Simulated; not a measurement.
Values are calculated unless marked as measured or tabulated.
Es III, 97 electrons, occupied as [Rn] 5f11. Code: a radial shooting solver on a logarithmic mesh with Libxc functionals. Model: scalar-relativistic Kohn-Sham, SCAN, spin-polarised, spherical densities, finite nucleus; open shells are filled with parallel spins first (spin-orbit coupling, left out, can overturn this in heavy ions); meta-GGA in the generalised Kohn-Sham scheme; Fermi nuclear charge, rms radius 5.85 fm (estimated from 0.836 A^(1/3) + 0.57 fm).

X-ray form factor f0, the Fourier transform of the density (f0(0) = 97):

| sin(theta)/lambda (1/angstrom) | f0 (electrons) |
|---|---|
| 0.05 | 96.034 |
| 0.1 | 93.319 |
| 0.15 | 89.326 |
| 0.2 | 84.628 |
| 0.25 | 79.730 |
| 0.3 | 74.983 |
| 0.4 | 66.571 |
| 0.5 | 59.710 |
| 0.6 | 54.068 |
| 0.8 | 45.264 |
| 1 | 38.710 |
| 1.25 | 32.470 |
| 1.5 | 27.451 |
| 2 | 19.889 |

Cost: the calculation behind this took 0.42 s of wall time on one thread (processor not recorded).
